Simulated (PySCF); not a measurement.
F2Sb, charge +1, singlet, at a GFN2-xTB geometry (core potentials on Sb); B3LYP/def2-SVPD, ddCOSMO(n-hexane) (PySCF).

The PySCF input:
```python
from pyscf import gto, scf, dft, solvent

mol = gto.Mole()
mol.atom = '''
    Sb    0.27132303    0.18031783    0.15614355
    F    -0.93076724    0.46793040   -1.29124916
    F    -0.60672993   -1.48973142    0.40643573
'''
mol.basis = 'def2-svpd'
mol.ecp = {'Sb': 'def2-svpd'}
mol.charge = 1
mol.verbose = 4
mol.build()

mf = dft.RKS(mol)
mf.xc = 'b3lyp'
mf = mf.ddCOSMO()
mf.with_solvent.eps = 1.8819
mf.kernel()
```

It wrote (shortened):

```
PySCF version 2.14.0

[INPUT] verbose = 4
[INPUT] num. atoms = 3
[INPUT] num. electrons = 40
[INPUT] charge = 1
[INPUT] spin (= nelec alpha-beta = 2S) = 0
[INPUT] symmetry False subgroup None
[INPUT] Mole.unit = angstrom
[INPUT] Symbol           X                Y                Z      unit          X                Y                Z       unit  Magmom
[INPUT]  1 Sb     0.271323030000   0.180317830000   0.156143550000 AA    0.512726217987   0.340751314076   0.295068545617 Bohr   0.0
[INPUT]  2 F     -0.930767240000   0.467930400000  -1.291249160000 AA   -1.758895169317   0.884260301358  -2.440107270975 Bohr   0.0
[INPUT]  3 F     -0.606729930000  -1.489731420000   0.406435730000 AA   -1.146553399277  -2.815184382959   0.768052216938 Bohr   0.0

nuclear repulsion = 131.516576148776
number of shells = 30
number of NR pGTOs = 133
number of NR cGTOs = 78
basis = def2-svpd
ecp = {'Sb': 'def2-svpd'}

******** <class 'pyscf.solvent._attach_solvent.ddCOSMORKS'> ********
method = ddCOSMORKS
initial guess = minao
damping factor = 0
level_shift factor = 0
DIIS = <class 'pyscf.scf.diis.CDIIS'>
diis_start_cycle = 1
diis_space = 8
diis_damp = 0
SCF conv_tol = 1e-09
SCF conv_tol_grad = None
SCF max_cycles = 50
direct_scf = True
direct_scf_tol = 1e-13
XC library pyscf.dft.libxc version 7.1.2
    S. Lehtola, C. Steigemann, M. J. T. Oliveira, and M. A. L. Marques,  SoftwareX 7, 1–5 (2018)
XC functionals = b3lyp
    P. J. Stephens, F. J. Devlin, C. F. Chabalowski, and M. J. Frisch,  J. Phys. Chem. 98, 11623 (1994)
radial grids:
    Treutler-Ahlrichs [JCP 102, 346 (1995); DOI:10.1063/1.469408] (M4) radial grids

becke partition: Becke, JCP 88, 2547 (1988); DOI:10.1063/1.454033
pruning grids: <function nwchem_prune>
grids dens level: 3
symmetrized grids: False
atomic radii adjust function: <function treutler_atomic_radii_adjust>
small_rho_cutoff = 0
******** <class 'pyscf.solvent.ddcosmo.ddCOSMO'> ********
lebedev_order = 17 (110 grids per sphere)
lmax = 6
eta = 0.1
eps = 1.8819
frozen = False
equilibrium_solvation = False
radial grids:
    Treutler-Ahlrichs [JCP 102, 346 (1995); DOI:10.1063/1.469408] (M4) radial grids

becke partition: Becke, JCP 88, 2547 (1988); DOI:10.1063/1.454033
pruning grids: <function nwchem_prune>
grids dens level: 3
symmetrized grids: False
atomic radii adjust function: <function treutler_atomic_radii_adjust>
Set gradient conv threshold to 3.16228e-05
Initial guess from minao.
tot grids = 50488
tot grids = 50482
ddCOSMO E_diel = -0.115111986697374
Solvent Energy = -0.115111986697374
init E= -414.449278798341
  HOMO = -0.777251258027309  LUMO = -0.677783752375326  gap/eV = 2.70665
ddCOSMO E_diel = -0.0461379360624922
Solvent Energy = -0.0461379360624922
cycle= 1 E= -438.952797451383  delta_E= -24.5  |g|= 2.09  |ddm|= 11.4
  HOMO = -0.430696159672443  LUMO = -0.1868543427926  gap/eV = 6.63527
ddCOSMO E_diel = -0.0809672374003255
Solvent Energy = -0.0809672374003255
cycle= 2 E= -439.135693994552  delta_E= -0.183  |g|= 1.73  |ddm|= 7.82
  HOMO = -0.457694485160321  LUMO = -0.298428773528016  gap/eV = 4.33384
ddCOSMO E_diel = -0.0519732704291588
Solvent Energy = -0.0519732704291588
cycle= 3 E= -439.500395876393  delta_E= -0.365  |g|= 0.906  |ddm|=  2.4
  HOMO = -0.555400449845821  LUMO = -0.324745938201684  gap/eV = 6.27643
ddCOSMO E_diel = -0.0623982547709767
Solvent Energy = -0.0623982547709767
cycle= 4 E= -439.633973482429  delta_E= -0.134  |g|= 0.164  |ddm|= 0.655
  HOMO = -0.545149724318075  LUMO = -0.32643451292234  gap/eV = 5.95154
ddCOSMO E_diel = -0.0594797077914575
Solvent Energy = -0.0594797077914575
cycle= 5 E= -439.639172668603  delta_E= -0.0052  |g|= 0.0219  |ddm|= 0.151
  HOMO = -0.545332849251506  LUMO = -0.324594019067252  gap/eV = 6.00661
ddCOSMO E_diel = -0.0598955558121341
Solvent Energy = -0.0598955558121341
cycle= 6 E= -439.639282132449  delta_E= -0.000109  |g|= 0.00148  |ddm|= 0.0256
  HOMO = -0.545356664022418  LUMO = -0.324589168328991  gap/eV = 6.00739
ddCOSMO E_diel = -0.0598904022558306
Solvent Energy = -0.0598904022558306
cycle= 7 E= -439.639281982031  delta_E= 1.5e-07  |g|= 0.00188  |ddm|= 0.0026
  HOMO = -0.54536648099748  LUMO = -0.324606639557441  gap/eV = 6.00718
ddCOSMO E_diel = -0.059887647959816
Solvent Energy = -0.059887647959816
cycle= 8 E= -439.639282607278  delta_E= -6.25e-07  |g|= 0.000222  |ddm|= 0.00132
  HOMO = -0.545376565601068  LUMO = -0.324631678990169  gap/eV = 6.00677
ddCOSMO E_diel = -0.0598852988511334
Solvent Energy = -0.0598852988511334
cycle= 9 E= -439.639282616973  delta_E= -9.7e-09  |g|= 2.78e-05  |ddm|= 0.000304
  HOMO = -0.545374823649186  LUMO = -0.324632415318135  gap/eV = 6.00671
ddCOSMO E_diel = -0.0598851959803056
Solvent Energy = -0.0598851959803056
cycle= 10 E= -439.639282617119  delta_E= -1.46e-10  |g|= 5.19e-06  |ddm|= 3.3e-05
  HOMO = -0.545373824380527  LUMO = -0.324632562380664  gap/eV = 6.00668
ddCOSMO E_diel = -0.0598849911134154
Solvent Energy = -0.0598849911134154
Extra cycle  E= -439.639282617108  delta_E= 1.14e-11  |g|= 1.01e-05  |ddm|= 1.24e-05
converged SCF energy = -439.639282617108
```
